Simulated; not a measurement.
C39H42, a nanocrystal cut from hexagonal diamond. Total charge 0; singlet. Geometry PBE-D4/def2-SVP.

```xyz
81

C     2.308    2.067    1.219
C     1.936    0.839    2.064
C     0.051    2.495    2.478
C     0.584    1.094    2.819
C     3.145   -0.657    0.374
C     1.817   -0.407    1.149
C     1.425   -1.649    1.990
C    -0.468    0.023    2.426
C     0.073   -1.395    2.745
C    -1.823    0.280    3.155
C     1.294   -2.875    1.072
C    -0.964   -2.451    2.330
C     1.182    2.320    0.205
C    -0.173    2.575    0.960
C     2.387    0.830   -1.524
C     2.920   -0.565   -1.137
C     1.047    1.104   -0.744
C     0.676   -0.142    0.120
C    -1.240    1.533    0.533
C    -0.691    0.115    0.884
C    -2.585    1.767    1.288
C    -2.947    0.541    2.139
C     1.885   -1.613   -1.597
C     0.537   -1.382   -0.818
C     0.172   -2.606    0.058
C    -1.749   -0.949    0.459
C    -1.183   -2.350    0.813
C    -3.086   -0.678    1.215
C     2.189    0.906   -3.043
C    -0.103    1.343   -1.743
C    -1.451    1.594   -0.997
C     1.137   -0.130   -3.456
C     1.691   -1.519   -3.116
C    -0.220    0.126   -2.703
C    -0.603   -1.091   -1.816
C    -2.479    0.553   -1.470
C    -1.949   -0.834   -1.070
C    -1.345    0.387   -3.715
C    -2.684    0.640   -2.986
H     2.472    2.955    1.860
H     3.274    1.912    0.702
H     2.742    0.636    2.803
H     0.753    3.280    2.817
H    -0.888    2.702    3.024
H     0.750    1.016    3.916
H     3.921    0.075    0.678
H     3.567   -1.650    0.626
H     2.237   -1.823    2.729
H     0.243   -1.451    3.842
H    -1.740    1.142    3.847
H    -2.094   -0.584    3.795
H     2.249   -3.082    0.553
H     1.088   -3.791    1.658
H    -0.631   -3.467    2.616
H    -1.915   -2.303    2.874
H     1.432    3.206   -0.418
H    -0.562    3.582    0.693
H     3.140    1.590   -1.231
H     3.880   -0.746   -1.669
H    -2.522    2.667    1.933
H    -3.404    1.975    0.570
H    -3.903    0.721    2.673
H     2.276   -2.624   -1.357
H     0.060   -3.481   -0.618
H    -1.934   -3.105    0.493
H    -3.391   -1.565    1.806
H    -3.913   -0.505    0.495
H     3.152    0.693   -3.555
H     1.895    1.928   -3.355
H     0.137    2.244   -2.344
H    -1.829    2.611   -1.245
H     0.955   -0.060   -4.550
H     2.667   -1.672   -3.626
H     1.022   -2.323   -3.482
H    -0.729   -1.979   -2.470
H    -3.455    0.738   -0.982
H    -2.694   -1.604   -1.371
H    -1.059    1.254   -4.348
H    -1.417   -0.486   -4.399
H    -3.094    1.640   -3.242
H    -3.452   -0.100   -3.295
```

Single mean-field runs in def2-SVP are fitted with def2-universal-jkfit.

**Question.** Estimate the orbital energies around the gap (eV) with PBE-D4/def2-SVP, r2SCAN-D4/def2-SVP, PBE0-D4/def2-SVP.

**Answer.** 
```
orbital  PBE-D4/def2-SVP  r2SCAN-D4/def2-SVP  PBE0-D4/def2-SVP
 HOMO−5            -6.37               -6.62             -7.64
 HOMO−4            -6.30               -6.54             -7.56
 HOMO−3            -6.07               -6.30             -7.33
 HOMO−2            -5.45               -5.65             -6.60
 HOMO−1            -5.12               -5.30             -6.28
   HOMO            -5.09               -5.27             -6.24
   LUMO             0.31                0.74              1.18
 LUMO+1             0.81                1.30              1.70
 LUMO+2             0.88                1.36              1.78
 LUMO+3             0.94                1.44              1.83
 LUMO+4             1.28                1.78              2.18
 LUMO+5             1.33                1.81              2.24
```

Wall times with 81 atoms in the input: r2SCAN-D4/def2-SVP single point, 16 s; PBE-D4/def2-SVP single point, 17 s; PBE0-D4/def2-SVP single point, 19 s. They ran on one NVIDIA H100 GPU, with 5 threads of AMD EPYC 7R13. Launch command: `dft run in.yaml --threads 5 --pin off --events-out ev --progress --plain --max-ram 66560MiB --backend cuda --devices 0, --max-vram 37GiB`. The times give a sense of scale, and aren't a controlled comparison. The hosts and some GPUs were shared, and the program was a development build.
